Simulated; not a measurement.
C₂₂H₂₈, a nanocrystal cut from cubic diamond, relaxed as a singlet with RKS PBE-D4/def2-SVP, starting from the GFN2-xTB geometry. Force threshold 0.03 eV/Å.

Single mean-field runs in def2-SVP are fitted with def2-universal-jkfit.

Start:

```xyz
50

C    -0.113    2.684    0.244
C    -1.635    1.313    1.698
C     2.284    2.052   -0.004
C     0.715    1.757   -1.917
C    -0.793    0.382   -0.468
C     0.031   -0.549   -2.641
C     1.597   -0.251   -0.715
C    -1.479   -1.912   -1.199
C     0.770    0.674    1.442
C    -0.752   -0.685    2.897
C     0.090   -1.610    0.726
C    -2.316   -0.977    0.980
C     0.917   -2.549   -1.447
C     1.069    2.636   -0.721
C    -0.449    1.273    0.731
C    -1.965   -0.098    2.178
C     1.955    0.639    0.476
C     0.386    0.339   -1.446
C    -1.136   -1.035    0.008
C    -0.297   -1.961   -2.164
C     1.268   -1.670   -0.248
C     0.431   -0.734    1.932
H     0.134    3.318    1.100
H    -0.982    3.121   -0.254
H    -2.503    1.750    1.198
H    -1.389    1.947    2.553
H     2.551    2.680    0.850
H     3.141    2.024   -0.681
H    -0.144    2.177   -2.446
H     1.554    1.726   -2.617
H    -1.667    0.802   -0.984
H    -0.826   -0.127   -3.172
H     0.872   -0.579   -3.338
H     2.450   -0.289   -1.404
H    -2.359   -1.511   -1.707
H    -1.721   -2.923   -0.859
H     1.027    1.303    2.303
H    -0.498   -0.070    3.763
H    -0.982   -1.691    3.255
H    -0.139   -2.625    1.074
H    -3.195   -0.575    0.470
H    -2.561   -1.986    1.320
H     1.766   -2.600   -2.132
H     0.695   -3.564   -1.111
H     1.300    3.650   -1.068
H    -2.817   -0.061    2.866
H     2.826    0.217    0.991
H    -0.554   -2.587   -3.026
H     2.140   -2.090    0.268
H     1.303   -1.155    2.448
```

```
step  energy (eV)  largest force component (eV/Å)  SCF passes
   1  -23228.4311                           0.786          19
   2  -23228.6600                           0.157          20
   3  -23228.6872                           0.028          20
```

Force components are those of the run's own axes.

End:

Cartesian coordinates in Å:
```
C -0.1109 2.7066 0.2432
C -1.6496 1.3191 1.7132
C 2.3042 2.0704 -0.0036
C 0.7234 1.7742 -1.9302
C -0.7913 0.3820 -0.4677
C 0.0299 -0.5577 -2.6617
C 1.6147 -0.2556 -0.7157
C -1.4889 -1.9275 -1.2103
C 0.7812 0.6757 1.4553
C -0.7586 -0.6912 2.9227
C 0.0974 -1.6237 0.7340
C -2.3341 -0.9830 0.9912
C 0.9238 -2.5713 -1.4597
C 1.0813 2.6623 -0.7270
C -0.4553 1.2939 0.7445
C -1.9829 -0.1007 2.2007
C 1.9752 0.6501 0.4794
C 0.3949 0.3438 -1.4703
C -1.1529 -1.0519 0.0087
C -0.2997 -1.9816 -2.1837
C 1.2797 -1.6887 -0.2543
C 0.4320 -0.7414 1.9539
H 0.1226 3.3604 1.1126
H -1.0005 3.1469 -0.2594
H -2.5301 1.7675 1.2017
H -1.4107 1.9781 2.5772
H 2.5861 2.7108 0.8602
H 3.1803 2.0470 -0.6875
H -0.1503 2.1966 -2.4744
H 1.5681 1.7449 -2.6536
H -1.6791 0.8106 -0.9924
H -0.8397 -0.1215 -3.2015
H 0.8772 -0.5786 -3.3825
H 2.4788 -0.2921 -1.4189
H -2.3877 -1.5177 -1.7224
H -1.7544 -2.9520 -0.8674
H 1.0395 1.3163 2.3302
H -0.5016 -0.0734 3.8105
H -0.9891 -1.7126 3.2962
H -0.1413 -2.6545 1.0845
H -3.2278 -0.5788 0.4659
H -2.5966 -2.0110 1.3261
H 1.7887 -2.6328 -2.1554
H 0.7070 -3.6080 -1.1220
H 1.3143 3.6903 -1.0785
H -2.8473 -0.0623 2.8978
H 2.8564 0.2170 1.0035
H -0.5613 -2.6168 -3.0570
H 2.1643 -2.1105 0.2734
H 1.3207 -1.1678 2.4708
```

By distances, no bond broke or formed. The bond that changes most is C9–C15, from 1.53 to 1.55 Å (atoms count from 1).

No frequencies were taken in this run, so the end may be a saddle point.

Hardware: 2 threads of AMD EPYC 7R13 on a shared host and a share (18 GiB) of an NVIDIA H100 80GB HBM3. Wall time 13 s.
